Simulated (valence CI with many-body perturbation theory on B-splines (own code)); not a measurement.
**Forbidden lines of Bk24+**

Computed by relativistic CI+MBPT: five valence electrons over a frozen Dirac-Fock core [Xe] 4f14, radial functions for each j: 7 s, 7 p, 8 d, 6 f, 4 g, 1 h, with the one-electron correlation potential Σ1, the two-electron term Σ2, the three-electron term Σ3, Breit, model QED; selected CI, second order for the rest (own B-spline code, finite nucleus).

No measured spectrum was set against this ion. As an estimate, terms of the open shell hold to 2 to 4 % of their energy, and close levels can change places. Only levels of the ground parity were solved; by the run's estimate the other parity begins above the list, which can be wrong where configurations are misplaced.

Lines 51 to 100 of 120 in falling wavelength, among levels below 63.836 eV, chosen from the decays that carry over 1 % of a level's rate. Wavelengths and rates use the calculated energies, so an error of 5000 cm⁻¹ moves a line at 84.23 nm by 4.2 % and its rate by three times that or more. Electric multipoles are in the length gauge, E1 and E2 with the static RPA response of the core. S is in atomic units (e²a₀⁴ for E2 and M2, e²a₀⁶ for E3), for M1 in squared Bohr magnetons. Weak lines are less certain than strong ones. Lines between different terms over intervals too small for the method are left out, as are lines whose strength nearly cancels. The highest levels of a list are the least certain.

Levels are named by their leading jj configuration (3d3/2^4 stands for four electrons in 3d with j = 3/2), which in mixed levels can hold well under half, so a name can repeat and another be missing. Letters in brackets count levels of one name in rising energy.

```
λ vac (nm)                        Upper                        Lower  Type   A (s⁻¹)  S (a.u.)
     85.18  (5d3/2^2 5d5/2^3) J=1/2 [a]  (5d3/2^3 5d5/2^2) J=3/2 [a]    M1  2.82e+04  1.29e+00
     85.09    (5d3/2 5d5/2^4) J=7/2 [a]  (5d3/2^2 5d5/2^3) J=5/2 [b]    M1  1.14e+04  2.08e+00
     84.23     (5d3/2^2 5d5/2^3) J=13/2     (5d3/2^3 5d5/2^2) J=11/2    M1  4.85e+03  1.50e+00
     84.18        (5d3/2 5d5/2^4) J=9/2  (5d3/2^2 5d5/2^3) J=7/2 [b]    M1  6.67e+03  1.47e+00
     83.94  (5d3/2^3 5d5/2^2) J=3/2 [a]        (5d3/2^4 5d5/2) J=5/2    M1  3.28e+04  2.88e+00
     83.86    (5d3/2 5d5/2^4) J=5/2 [a]  (5d3/2^2 5d5/2^3) J=7/2 [a]    M1  1.50e+04  1.97e+00
     82.09        (5d3/2 5d5/2^4) J=9/2  (5d3/2^2 5d5/2^3) J=9/2 [b]    M1  1.94e+04  3.99e+00
     81.93  (5d3/2^2 5d5/2^3) J=3/2 [b]      (5d3/2^3 5d5/2^2) J=1/2    M1  2.82e+03  2.30e-01
     81.73    (5d3/2 5d5/2^4) J=3/2 [a]  (5d3/2^2 5d5/2^3) J=5/2 [b]    M1  1.03e+04  8.30e-01
     81.60  (5d3/2^2 5d5/2^3) J=3/2 [a]  (5d3/2^3 5d5/2^2) J=3/2 [a]    M1  2.93e+04  2.36e+00
     80.91  (5d3/2^2 5d5/2^3) J=7/2 [b]  (5d3/2^3 5d5/2^2) J=5/2 [b]    M1  6.29e+02  9.87e-02
     80.69    (5d3/2 5d5/2^4) J=3/2 [a]  (5d3/2^2 5d5/2^3) J=3/2 [a]    M1  3.48e+04  2.71e+00
     80.56  (5d3/2^2 5d5/2^3) J=5/2 [b]  (5d3/2^3 5d5/2^2) J=3/2 [a]    M1  4.93e+03  5.73e-01
     79.51  (5d3/2^2 5d5/2^3) J=5/2 [c]  (5d3/2^3 5d5/2^2) J=5/2 [b]    M1  9.82e+02  1.10e-01
     79.36       (5d3/2 5d5/2^4) J=11/2     (5d3/2^2 5d5/2^3) J=13/2    M1  7.73e+03  1.72e+00
     79.22  (5d3/2^2 5d5/2^3) J=9/2 [b]      (5d3/2^3 5d5/2^2) J=9/2    M1  2.42e+04  4.46e+00
     78.85  (5d3/2^2 5d5/2^3) J=5/2 [b]  (5d3/2^3 5d5/2^2) J=7/2 [a]    M1  1.10e+04  1.19e+00
     78.40  (5d3/2^2 5d5/2^3) J=3/2 [b]  (5d3/2^3 5d5/2^2) J=5/2 [b]    M1  7.73e+03  5.52e-01
     77.47    (5d3/2 5d5/2^4) J=3/2 [a]  (5d3/2^2 5d5/2^3) J=1/2 [a]    M1  2.66e+04  1.83e+00
     77.37  (5d3/2^2 5d5/2^3) J=7/2 [b]      (5d3/2^3 5d5/2^2) J=9/2    M1  6.85e+03  9.41e-01
     77.18    (5d3/2 5d5/2^4) J=7/2 [a]  (5d3/2^2 5d5/2^3) J=9/2 [a]    M1  2.35e+04  3.21e+00
     77.02      (5d3/2^3 5d5/2^2) J=9/2        (5d3/2^4 5d5/2) J=5/2    E2  2.35e+01  5.69e-02
     76.30  (5d3/2^2 5d5/2^3) J=7/2 [c]  (5d3/2^3 5d5/2^2) J=7/2 [b]    M1  9.22e+03  1.21e+00
     75.96  (5d3/2^2 5d5/2^3) J=7/2 [a]  (5d3/2^3 5d5/2^2) J=5/2 [a]    M1  8.34e+03  1.08e+00
     75.55  (5d3/2^2 5d5/2^3) J=1/2 [b]      (5d3/2^3 5d5/2^2) J=1/2    M1  1.42e+04  4.55e-01
     74.68  (5d3/2^2 5d5/2^3) J=9/2 [b]     (5d3/2^3 5d5/2^2) J=11/2    M1  7.92e+03  1.22e+00
     73.87    (5d3/2 5d5/2^4) J=5/2 [a]  (5d3/2^2 5d5/2^3) J=5/2 [a]    M1  7.75e+04  6.95e+00
     73.81  (5d3/2^3 5d5/2^2) J=5/2 [b]        (5d3/2^4 5d5/2) J=5/2    M1  5.24e+02  4.69e-02
     73.81  (5d3/2^3 5d5/2^2) J=5/2 [b]        (5d3/2^4 5d5/2) J=5/2    E2  1.25e+02  1.47e-01
     73.71       (5d3/2 5d5/2^4) J=11/2  (5d3/2^2 5d5/2^3) J=9/2 [a]    M1  1.03e+04  1.83e+00
     73.52    (5d3/2 5d5/2^4) J=7/2 [a]  (5d3/2^2 5d5/2^3) J=7/2 [a]    M1  2.05e+04  2.42e+00
     72.36       (5d3/2 5d5/2^4) J=11/2     (5d3/2^2 5d5/2^3) J=11/2    M1  3.33e+04  5.61e+00
     71.63  (5d3/2^2 5d5/2^3) J=9/2 [b]  (5d3/2^3 5d5/2^2) J=7/2 [a]    M1  7.13e+03  9.71e-01
     71.41  (5d3/2^2 5d5/2^3) J=7/2 [c]  (5d3/2^3 5d5/2^2) J=5/2 [b]    M1  4.47e+03  4.83e-01
     70.93      (5d3/2^3 5d5/2^2) J=1/2        (5d3/2^4 5d5/2) J=5/2    E2  6.60e+01  2.12e-02
     70.67  (5d3/2^2 5d5/2^3) J=3/2 [c]  (5d3/2^3 5d5/2^2) J=3/2 [b]    M1  5.69e+03  2.98e-01
     70.36  (5d3/2^2 5d5/2^3) J=5/2 [c]  (5d3/2^3 5d5/2^2) J=3/2 [a]    M1  6.78e+03  5.26e-01
     70.11  (5d3/2^2 5d5/2^3) J=7/2 [b]  (5d3/2^3 5d5/2^2) J=7/2 [a]    M1  4.49e+02  4.58e-02
     70.06    (5d3/2 5d5/2^4) J=5/2 [b]  (5d3/2^2 5d5/2^3) J=5/2 [b]    M1  1.62e+04  1.24e+00
     69.50  (5d3/2^2 5d5/2^3) J=3/2 [b]  (5d3/2^3 5d5/2^2) J=3/2 [a]    M1  5.73e+03  2.85e-01
     69.23  (5d3/2^3 5d5/2^2) J=7/2 [b]        (5d3/2^4 5d5/2) J=5/2    M1  6.65e+02  6.54e-02
     69.06  (5d3/2^2 5d5/2^3) J=5/2 [c]  (5d3/2^3 5d5/2^2) J=7/2 [a]    M1  1.61e+04  1.18e+00
     68.64  (5d3/2^2 5d5/2^3) J=7/2 [c]      (5d3/2^3 5d5/2^2) J=9/2    M1  9.32e+03  8.94e-01
     68.19        (5d3/2 5d5/2^4) J=9/2  (5d3/2^2 5d5/2^3) J=9/2 [a]    M1  8.01e+02  9.42e-02
     68.18  (5d3/2^2 5d5/2^3) J=9/2 [c]  (5d3/2^3 5d5/2^2) J=7/2 [b]    M1  9.67e+03  1.14e+00
     67.31  (5d3/2^2 5d5/2^3) J=3/2 [a]  (5d3/2^3 5d5/2^2) J=5/2 [a]    M1  1.94e+04  8.78e-01
     67.24  (5d3/2^2 5d5/2^3) J=5/2 [d]  (5d3/2^3 5d5/2^2) J=3/2 [b]    M1  8.92e+03  6.03e-01
     67.03        (5d3/2 5d5/2^4) J=9/2     (5d3/2^2 5d5/2^3) J=11/2    M1  7.12e+03  7.95e-01
     65.73    (5d3/2 5d5/2^4) J=7/2 [a]  (5d3/2^2 5d5/2^3) J=5/2 [a]    M1  2.97e+03  2.50e-01
     65.32        (5d3/2 5d5/2^4) J=9/2  (5d3/2^2 5d5/2^3) J=7/2 [a]    M1  1.05e+04  1.08e+00
```

The run behind this took 4.3 min of wall time on one thread of AMD EPYC 9R45 (Zen 5). The host was shared, so the time is rough.
